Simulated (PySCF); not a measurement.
All values below come from r2SCAN-D4/def2-TZVP in PySCF.

```python
import json, numpy as np
from pyscf import gto, dft
from fastk import lowrank_exchange
atoms = """
C      1.001839    -0.226250     0.253792
O     -0.207155    -0.739201    -0.331743
C     -1.254382     0.072803    -0.393527
S     -1.366071     1.609403     0.114735
H      1.713041    -1.046380     0.200330
H      0.817050     0.073721     1.286167
H      1.350000     0.640012    -0.310387
H     -2.080876    -0.465773    -0.859471
"""
def scf(charge, spin, dm0=None):
    mol = gto.M(atom=atoms, basis='def2-tzvp', ecp={}, charge=charge, spin=spin, verbose=4, max_memory=3780)
    mf = dft.KS(mol, xc='r2scan').density_fit(auxbasis="def2-universal-jkfit")
    mf.disp = 'd4'
    mf.grids.level = 4
    mf.conv_tol = 1e-8
    mf.max_cycle = 60
    mf.kernel(dm0)
    if not mf.converged:
        mf = mf.newton().run(mf.mo_coeff, mf.mo_occ).undo_soscf()
    return mf
mf = scf(0, 0)
lowrank_exchange(mf)  # same exchange matrices as the stock routine, built faster for response steps
e, occ = np.ravel(mf.mo_energy), np.ravel(mf.mo_occ)
ev = 27.211386245988
occupied, empty = np.sort(e[occ > 0]) * ev, np.sort(e[occ == 0]) * ev
print("highest occupied levels (eV):", np.round(occupied[-6:], 3))
print("lowest empty levels (eV):", np.round(empty[:6], 3))
res = dict(converged=bool(mf.converged), energy=mf.e_tot, dispersion=float(mf.get_dispersion()) if mf.do_disp() else 0.0, nlc=bool(mf.do_nlc()), nao=mf.mol.nao, cycles=mf.cycles,
           occupied=occupied[-8:].tolist(), empty=empty[:8].tolist(), dipole=mf.dip_moment().tolist(), s2=float(mf.spin_square()[0]),
           mulliken=mf.mulliken_pop(verbose=3)[1].tolist(), meta_lowdin=mf.mulliken_meta(verbose=3)[1].tolist())
mf.grids = dft.gen_grid.Grids(mf.mol).set(level=2).build()  # coarser grid for the response steps
for singlet, n in ((True, 6), (False, 3)):
    td = mf.TDA(); td.singlet = singlet; td.nstates = n; td.conv_tol = 1e-4; td.kernel(); td.analyze(verbose=3)
    res["singlets" if singlet else "triplets"] = dict(e=(td.e * ev).tolist(), converged=np.ravel(td.converged).tolist(), f=td.oscillator_strength().tolist() if singlet else None)
dm = mf.make_rdm1()
res["vertical"] = []
for charge, spin in [(1, 1)]:
    ion = scf(charge, spin, np.array([dm / 2, dm / 2]) if dm.ndim == 2 else dm.sum(0))
    res["vertical"].append(dict(charge=charge, spin=spin, energy=ion.e_tot, converged=bool(ion.converged), s2=float(ion.spin_square()[0]), homo=float(np.ravel(ion.mo_energy)[np.ravel(ion.mo_occ) > 0].max() * ev)))
json.dump(res, open("result.json", "w"))
```

Output (fastk is a local helper that only speeds up exchange builds; the second block of atomic charges is the meta-Löwdin one):

```
nuclear repulsion = 155.643290770805
number of shells = 62
number of NR pGTOs = 233
number of NR cGTOs = 154
basis = def2-tzvp
ecp = {}

******** <class 'pyscf.df.df_jk.DFRKS'> ********
method = DFRKS
initial guess = minao
damping factor = 0
level_shift factor = 0
DIIS = <class 'pyscf.scf.diis.CDIIS'>
diis_start_cycle = 1
diis_space = 8
diis_damp = 0
SCF conv_tol = 1e-08
SCF conv_tol_grad = None
SCF max_cycles = 60
direct_scf = False
XC library pyscf.dft.libxc version 7.1.2
    S. Lehtola, C. Steigemann, M. J. T. Oliveira, and M. A. L. Marques,  SoftwareX 7, 1–5 (2018)
XC functionals = r2scan
    J. W. Furness, A. D. Kaplan, J. Ning, J. P. Perdew, and J. Sun,  J. Phys. Chem. Lett. 11, 8208–8215 (2020)
    J. W. Furness, A. D. Kaplan, J. Ning, J. P. Perdew, and J. Sun,  J. Phys. Chem. Lett. 11, 9248–9248 (2020)
    J. W. Furness, A. D. Kaplan, J. Ning, J. P. Perdew, and J. Sun,  J. Phys. Chem. Lett. 11, 8208–8215 (2020)
    J. W. Furness, A. D. Kaplan, J. Ning, J. P. Perdew, and J. Sun,  J. Phys. Chem. Lett. 11, 9248–9248 (2020)
radial grids:
    Treutler-Ahlrichs [JCP 102, 346 (1995); DOI:10.1063/1.469408] (M4) radial grids

becke partition: Becke, JCP 88, 2547 (1988); DOI:10.1063/1.454033
grids dens level: 4
symmetrized grids: False
small_rho_cutoff = 0
Initial guess from minao.
tot grids = 177000
Calc dispersion correction with DFTD4.
Parameters: xc=r2scan, atm=True
init E= -552.31483965583
  HOMO = -0.278619507105779  LUMO = -0.12725550017619  gap/eV = 4.11882
cycle= 1 E= -551.931435571597  delta_E= 0.383  |g|= 0.475  |ddm|= 2.14
  HOMO = -0.168300311423834  LUMO = -0.0575467614475613  gap/eV = 3.01376
cycle= 2 E= -551.838120746827  delta_E= 0.0933  |g|= 0.855  |ddm|= 0.796
  HOMO = -0.191726583526297  LUMO = -0.0705506481938372  gap/eV = 3.29737
cycle= 3 E= -551.969842987953  delta_E= -0.132  |g|= 0.156  |ddm|= 0.484
  HOMO = -0.216854411933636  LUMO = -0.0829606796390294  gap/eV = 3.64343
cycle= 4 E= -551.974084791676  delta_E= -0.00424  |g|= 0.0854  |ddm|= 0.191
  HOMO = -0.212505657121532  LUMO = -0.0863795716901734  gap/eV = 3.43207
cycle= 5 E= -551.97568641976  delta_E= -0.0016  |g|= 0.0362  |ddm|= 0.0882
  HOMO = -0.211637453252185  LUMO = -0.0835011727969999  gap/eV = 3.48677
cycle= 6 E= -551.976057388306  delta_E= -0.000371  |g|= 0.00431  |ddm|= 0.0298
  HOMO = -0.211929809104118  LUMO = -0.0838804067615442  gap/eV = 3.48440
cycle= 7 E= -551.976061878291  delta_E= -4.49e-06  |g|= 0.000709  |ddm|= 0.00309
  HOMO = -0.211861000082203  LUMO = -0.0838572652735365  gap/eV = 3.48316
cycle= 8 E= -551.976062005396  delta_E= -1.27e-07  |g|= 0.000186  |ddm|= 0.000854
  HOMO = -0.211867297754499  LUMO = -0.0838617423542445  gap/eV = 3.48321
cycle= 9 E= -551.976062014976  delta_E= -9.58e-09  |g|= 5.36e-05  |ddm|= 0.000242
  HOMO = -0.211879984616373  LUMO = -0.0838646620473114  gap/eV = 3.48347
Extra cycle  E= -551.976062012297  delta_E= 2.68e-09  |g|= 0.000111  |ddm|= 0.000147
converged SCF energy = -551.976062012297
highest occupied levels (eV): [-11.843 -10.431  -9.497  -8.76   -6.949  -5.766]
lowest empty levels (eV): [-2.282  1.375  1.713  1.872  2.823  3.11 ]
Calc dispersion correction with DFTD4.
Parameters: xc=r2scan, atm=True
Dipole moment(X, Y, Z, Debye):  1.61302, -1.63721, -0.04194
 ** Mulliken atomic charges  **
charge of    0C =     -0.14538
charge of    1O =     -0.20475
charge of    2C =      0.09324
charge of    3S =     -0.25823
charge of    4H =      0.12659
charge of    5H =      0.12779
charge of    6H =      0.12781
charge of    7H =      0.13294
 ** Mulliken atomic charges  **
charge of    0C =     -0.13972
charge of    1O =     -0.26408
charge of    2C =      0.04263
charge of    3S =     -0.18042
charge of    4H =      0.13748
charge of    5H =      0.13435
charge of    6H =      0.13435
charge of    7H =      0.13541
tot grids = 66864

******** <class 'pyscf.tdscf.rks.TDA'> for <class 'pyscf.df.df_jk.DFRKS'> ********
nstates = 6 singlet
deg_eia_thresh = 1.000e-03
wfnsym = None
conv_tol = 0.0001
eigh lindep = 1e-12
eigh level_shift = 0
eigh max_cycle = 100

Excitation energies (eV)
[3.61856631 6.28912832 6.66629906 7.45492989 7.62885659 7.79086215]

** Singlet excitation energies and oscillator strengths **
Excited State   1:      3.61857 eV    342.63 nm  f=0.0002
Excited State   2:      6.28913 eV    197.14 nm  f=0.1285
Excited State   3:      6.66630 eV    185.99 nm  f=0.0024
Excited State   4:      7.45493 eV    166.31 nm  f=0.0089
Excited State   5:      7.62886 eV    162.52 nm  f=0.3124
Excited State   6:      7.79086 eV    159.14 nm  f=0.0182

******** <class 'pyscf.tdscf.rks.TDA'> for <class 'pyscf.df.df_jk.DFRKS'> ********
nstates = 3 triplet
deg_eia_thresh = 1.000e-03
wfnsym = None
conv_tol = 0.0001
eigh lindep = 1e-12
eigh level_shift = 0
eigh max_cycle = 100

Excitation energies (eV)
[3.11685031 3.62419952 5.94737589]

** Triplet excitation energies and oscillator strengths **
Excited State   1:      3.11685 eV    397.79 nm  f=0.0000
Excited State   2:      3.62420 eV    342.10 nm  f=0.0000
Excited State   3:      5.94738 eV    208.47 nm  f=0.0000

nuclear repulsion = 155.643290770805
number of shells = 62
number of NR pGTOs = 233
number of NR cGTOs = 154
basis = def2-tzvp
ecp = {}

******** <class 'pyscf.df.df_jk.DFUKS'> ********
method = DFUKS
initial guess = minao
damping factor = 0
level_shift factor = 0
DIIS = <class 'pyscf.scf.diis.CDIIS'>
diis_start_cycle = 1
diis_space = 8
diis_damp = 0
SCF conv_tol = 1e-08
SCF conv_tol_grad = None
SCF max_cycles = 60
direct_scf = False
number electrons alpha = 20  beta = 19
XC library pyscf.dft.libxc version 7.1.2
    S. Lehtola, C. Steigemann, M. J. T. Oliveira, and M. A. L. Marques,  SoftwareX 7, 1–5 (2018)
XC functionals = r2scan
    J. W. Furness, A. D. Kaplan, J. Ning, J. P. Perdew, and J. Sun,  J. Phys. Chem. Lett. 11, 8208–8215 (2020)
    J. W. Furness, A. D. Kaplan, J. Ning, J. P. Perdew, and J. Sun,  J. Phys. Chem. Lett. 11, 9248–9248 (2020)
    J. W. Furness, A. D. Kaplan, J. Ning, J. P. Perdew, and J. Sun,  J. Phys. Chem. Lett. 11, 8208–8215 (2020)
    J. W. Furness, A. D. Kaplan, J. Ning, J. P. Perdew, and J. Sun,  J. Phys. Chem. Lett. 11, 9248–9248 (2020)
radial grids:
    Treutler-Ahlrichs [JCP 102, 346 (1995); DOI:10.1063/1.469408] (M4) radial grids

becke partition: Becke, JCP 88, 2547 (1988); DOI:10.1063/1.454033
grids dens level: 4
symmetrized grids: False
small_rho_cutoff = 0
tot grids = 177000
Calc dispersion correction with DFTD4.
Parameters: xc=r2scan, atm=True
init E= -551.975869380863
  alpha nocc = 20  HOMO = -0.211858253176886  LUMO = -0.0838678520159633
  beta  nocc = 19  HOMO = -0.255349541404216  LUMO = -0.211858253176889

WARN: HOMO -0.211858253176886 >= LUMO -0.211858253176889

cycle= 1 E= -551.589232618314  delta_E= 0.387  |g|= 0.261  |ddm|= 0.58
  alpha nocc = 20  HOMO = -0.54223084249262  LUMO = -0.376024295434341
  beta  nocc = 19  HOMO = -0.543683644167705  LUMO = -0.539018080430574
  HOMO = -0.542230842493  LUMO = -0.539018080431  gap/eV = 0.08742
cycle= 2 E= -551.198918627967  delta_E= 0.39  |g|= 0.756  |ddm|= 1.02
  alpha nocc = 20  HOMO = -0.550758923817815  LUMO = -0.358993492692676
  beta  nocc = 19  HOMO = -0.541953338743774  LUMO = -0.480246638461949
  HOMO = -0.541953338744  LUMO = -0.480246638462  gap/eV = 1.67912
cycle= 3 E= -551.616841393081  delta_E= -0.418  |g|= 0.247  |ddm|= 0.856
  alpha nocc = 20  HOMO = -0.522861008020761  LUMO = -0.33355674368493
  beta  nocc = 19  HOMO = -0.509561837898843  LUMO = -0.45444058261662
  HOMO = -0.509561837899  LUMO = -0.454440582617  gap/eV = 1.49993
cycle= 4 E= -551.641937702586  delta_E= -0.0251  |g|= 0.048  |ddm|= 0.126
  alpha nocc = 20  HOMO = -0.517440918719148  LUMO = -0.330376955674502
  beta  nocc = 19  HOMO = -0.506916461579871  LUMO = -0.446631558521624
  HOMO = -0.50691646158  LUMO = -0.446631558522  gap/eV = 1.64044
cycle= 5 E= -551.642931781545  delta_E= -0.000994  |g|= 0.0414  |ddm|= 0.0594
  alpha nocc = 20  HOMO = -0.517515673696038  LUMO = -0.334211651090186
  beta  nocc = 19  HOMO = -0.507838314794406  LUMO = -0.444568216686271
  HOMO = -0.507838314794  LUMO = -0.444568216686  gap/eV = 1.72167
cycle= 6 E= -551.643581840334  delta_E= -0.00065  |g|= 0.0141  |ddm|= 0.0281
  alpha nocc = 20  HOMO = -0.518018009803484  LUMO = -0.333444801938619
  beta  nocc = 19  HOMO = -0.508612361428455  LUMO = -0.444018667649054
  HOMO = -0.508612361428  LUMO = -0.444018667649  gap/eV = 1.75768
cycle= 7 E= -551.643662329191  delta_E= -8.05e-05  |g|= 0.00856  |ddm|= 0.0137
  alpha nocc = 20  HOMO = -0.518214276178766  LUMO = -0.334736938687641
  beta  nocc = 19  HOMO = -0.50906165894342  LUMO = -0.443984983934961
  HOMO = -0.509061658943  LUMO = -0.443984983935  gap/eV = 1.77083
cycle= 8 E= -551.643701020914  delta_E= -3.87e-05  |g|= 0.00172  |ddm|= 0.00588
  alpha nocc = 20  HOMO = -0.518255122687209  LUMO = -0.33491167359589
  beta  nocc = 19  HOMO = -0.509172396317685  LUMO = -0.44400877849462
  HOMO = -0.509172396318  LUMO = -0.444008778495  gap/eV = 1.77319
cycle= 9 E= -551.643702939994  delta_E= -1.92e-06  |g|= 0.000455  |ddm|= 0.00167
  alpha nocc = 20  HOMO = -0.518221704626245  LUMO = -0.334938596041773
  beta  nocc = 19  HOMO = -0.509136017835454  LUMO = -0.444007405451437
  HOMO = -0.509136017835  LUMO = -0.444007405451  gap/eV = 1.77224
cycle= 10 E= -551.643703147356  delta_E= -2.07e-07  |g|= 0.000165  |ddm|= 0.000701
  alpha nocc = 20  HOMO = -0.518238699547835  LUMO = -0.334946985819819
  beta  nocc = 19  HOMO = -0.509136142268988  LUMO = -0.444004188740102
  HOMO = -0.509136142269  LUMO = -0.44400418874  gap/eV = 1.77233
cycle= 11 E= -551.643703181037  delta_E= -3.37e-08  |g|= 8.62e-05  |ddm|= 0.000339
  alpha nocc = 20  HOMO = -0.51824727792886  LUMO = -0.334965258144635
  beta  nocc = 19  HOMO = -0.509141910135769  LUMO = -0.444016669996302
  HOMO = -0.509141910136  LUMO = -0.444016669996  gap/eV = 1.77215
cycle= 12 E= -551.643703188052  delta_E= -7.01e-09  |g|= 2.79e-05  |ddm|= 0.000139
  alpha nocc = 20  HOMO = -0.518242197583578  LUMO = -0.334959671687663
  beta  nocc = 19  HOMO = -0.509134389428367  LUMO = -0.444011065880495
  HOMO = -0.509134389428  LUMO = -0.44401106588  gap/eV = 1.77210
Extra cycle  E= -551.643703188235  delta_E= -1.84e-10  |g|= 3.04e-05  |ddm|= 4.63e-05
converged SCF energy = -551.643703188235  <S^2> = 0.76024048  2S+1 = 2.0102144
```

Cost: about 9 core-minutes (a rough figure).
